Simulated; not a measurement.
Values are calculated unless marked as measured or tabulated.
Db4+, 101 electrons, occupied as [Xe] 4f14 5d10 5f14 6p6 6d1 7p2 (not the ground configuration). Code: a radial shooting solver on a logarithmic mesh with Libxc functionals. Model: scalar-relativistic Kohn-Sham, PBE, spin-polarised, spherical densities, finite nucleus; open shells are filled with parallel spins first (spin-orbit coupling, left out, can overturn this in heavy ions); Fermi nuclear charge, rms radius 5.96 fm (estimated from 0.836 A^(1/3) + 0.57 fm).

Normalised radial functions P(r) = r R(r), r in bohr:

r         5f down
0.002663   0.0000
0.003638   0.0000
0.00497    0.0000
0.00679    0.0001
0.009276   0.0003
0.01267    0.0008
0.01731    0.0025
0.02365    0.0070
0.03231    0.0191
0.04414    0.0488
0.06031    0.1141
0.08239    0.2373
0.1126     0.4218
0.1538     0.6045
0.2101     0.6247
0.287      0.3056
0.3952    -0.3511
0.5399    -0.9714
0.7376    -1.1818
1.008     -0.9510
1.377     -0.5484
1.881     -0.2215
2.569     -0.0582
3.51      -0.0084
4.795     -0.0005
6.551     0.0000
8.95      0.0000

5f down: eigenvalue -80.164 eV, 1 radial node at r = 0.337 bohr, <r> = 0.866 bohr, 90 % of the charge inside 1.33 bohr.

Time and hardware: the run behind this needed 0.45 s (wall time) on one thread (processor not recorded).
